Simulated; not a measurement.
Consider the ligand exchange at the Al–C bond: `O[C](F)(F)[AlH2]` + `[SiH3][AlH][SH]` → `[AlH2][S][AlH][SiH3]` + `OC(F)F`.

Calculated with an electronic-structure code (gas phase, PBE0-D4/def2-TZVP geometries, no zero-point term in ΔE). CCSD(T)/CBS adds triple-zeta CCSD(T) − MP2 to the extrapolated MP2 energy (def2 sets, frozen cores). Functionals use def2-TZVPP. One conformer a species, not always the lowest. Close contacts that the SMILES don't draw, and that count in the energies: H···Al 2.01 Å in `[AlH2][S][AlH][SiH3]`.

| level | ΔE (kJ/mol) |
| --- | --- |
| revPBE-D4 | -156.2 |
| PBE-QIDH | -172.8 |
| CAM-B3LYP | -139.2 |
| MP2/def2-SVP | -160.1 |

**Question.** What does CCSD(T)/CBS give? (Best estimate.)

**Answer.** The program gave: -160.9 kJ/mol. The listed levels differ from it by 4.7, -11.9, 21.7, 0.8 kJ/mol.

Largest T1 diagnostic among the species: 0.013.

In def2-TZVPP, CCSD(T) changes the Hartree–Fock value by −14.7 kJ/mol (the triples alone add −3.9 kJ/mol) and MP2 changes it by −22.8 kJ/mol. From BLYP to BHLYP (50 % exact exchange), in def2-TZVPP and without D4, ΔE moves by −21.8 kJ/mol. At CCSD(T), def2-SVP lies +7.6 kJ/mol from the extrapolated value and def2-TZVPP +0.3 kJ/mol.

CCSD(T)/CBS has its own doubt, a few kJ/mol and more with outer-core shells, so smaller differences from it don't rank the levels.

Wall times of runs on species here (6 to 10 atoms): revPBE-D4/def2-TZVPP single point (4 runs), 1.2 to 5.5 s each; PBE0-D4/def2-TZVP vibrational analysis (4 runs), 39 s to 4.4 min each. They ran on 2 threads of Arm Neoverse V1 or Arm Neoverse V2 (where recorded). Some hosts were shared with other jobs. The program was a development build.
